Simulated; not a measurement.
`C[SiH2][Te][SiH3]` + `[NH2][ZnH]` → `C[SiH2][NH][ZnH]` + `[SiH3][TeH]` at 500 K and 1 bar (ligand exchange at the Si–Te bond).

Calculated with an electronic-structure code (gas phase, PBE0-D4/def2-TZVP geometries, no zero-point term in ΔE). CBS: MP2 limit from def2 TZ/QZ plus the TZ coupled-cluster correction, frozen cores. Elements past krypton have def2 core potentials. For Te outer-core shells are correlated without core-valence functions, which leaves a few kJ/mol of doubt a bond. Scalar relativity is left out up to krypton. Each species was taken in one conformer, which may not be the lowest.

```json
{"species": "`C[SiH2][Te][SiH3]`", "CCSD(T)/CBS energy (Eh)": "-888.79691", "H − E (kJ/mol)": "263.8", "S (J/(mol·K))": "479.3"}
{"species": "`[NH2][ZnH]`", "CCSD(T)/CBS energy (Eh)": "-1834.88092", "H − E (kJ/mol)": "106.3", "S (J/(mol·K))": "294.3"}
{"species": "`C[SiH2][NH][ZnH]`", "CCSD(T)/CBS energy (Eh)": "-2164.46335", "H − E (kJ/mol)": "247.7", "S (J/(mol·K))": "425.8"}
{"species": "`[SiH3][TeH]`", "CCSD(T)/CBS energy (Eh)": "-559.21313", "H − E (kJ/mol)": "112.6", "S (J/(mol·K))": "337.4"}
```

H − E and S are ideal-gas, rigid-rotor, harmonic terms from PBE0-D4/def2-TZVP, for one conformer and one mirror image of each species. 1 Eh = 2625.50 kJ/mol, R = 8.31446 J/(mol·K).

Problem. By hand: ΔE, ΔH, ΔS and ΔG.

Solution. ΔE = (-2164.46335) + (-559.21313) − (-888.79691) − (-1834.88092) = 0.00135 Eh = 3.5 kJ/mol. Δ(H − E) = 247.7 + 112.6 − 263.8 − 106.3 = -9.8, so ΔH = -6.3 kJ/mol. ΔS = 425.8 + 337.4 − 479.3 − 294.3 = -10.4 J/(mol·K). ΔG = -6.3 − 500 × (-10.4)/1000 = -1.1 kJ/mol.

Problem. By hand: the equilibrium constant, and the temperature at which ΔG would vanish if ΔH and ΔS stayed fixed.

Solution. log₁₀ K = −ΔG/(RT ln 10) = 0.1. ΔG = 0 at ΔH/ΔS = 606 K, though so small a ΔH makes that figure unsure.

TΔS isn't small against ΔH here. The sign of ΔG lies within the doubt. A doubt of 5 kJ/mol in ΔE shifts log₁₀ K by 0.5 here. Other conformers and mirror images would add mixing entropy, several J/(mol·K) or more a flexible species. Modes under 60 cm⁻¹, often nearly free rotors, make the harmonic entropy too high. These are equilibria of isolated gas molecules and say nothing of rates. Largest T1 diagnostic: 0.016 (customary marks: 0.02 for closed shells, 0.045 for open ones).

Wall times of runs on species here (5 to 12 atoms): PBE0-D4/def2-TZVP relaxation (4 runs), 9 to 82 s each; PBE0-D4/def2-TZVP vibrational analysis (4 runs), 24 s to 2.9 min each. They ran on 2 to 4 threads of Intel Xeon Platinum 8488C (where recorded). Some hosts were shared with other jobs. The program was a development build.
